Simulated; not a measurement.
Values are calculated unless marked as measured or tabulated.
All-electron atom: Ar14+ in [He] 2s2.

Level of theory: non-relativistic Kohn-Sham, exchange-only PBE, spin-unpolarised, spherical densities, point nucleus (a radial shooting solver on a logarithmic mesh with Libxc functionals).

Energy parts (hartree):
total: -377.40560
kinetic: 377.40560
electron-nucleus: -781.58358
Hartree: 40.78505
exchange: -14.01267

Orbitals (lengths in bohr, moments of r in powers of bohr; r(90%) holds 90 % of the orbital's charge):
| orbital | occ. | eigenvalue (hartree) | r(90%) | <r^4> |
|---|---|---|---|---|
| 1s | 2 | -140.0498 | 0.152 | 0.0002446 |
| 2s | 2 | -30.18565 | 0.556 | 0.03986 |

The highest occupied level is 2s at -821.39 eV. Virial ratio -V/T = 2.00000. The electron density at the nucleus is 3946 e/bohr^3. Summed over all electrons, <r^2> = 0.3295 bohr^2, which gives a Langevin (diamagnetic) susceptibility term of -0.261 x 10^-6 cm^3/mol. The density falls to 0.001 e/bohr^3 at r = 1.03 bohr.

Timing: the calculation behind this needed 0.03 s of wall time on one thread (processor not recorded).
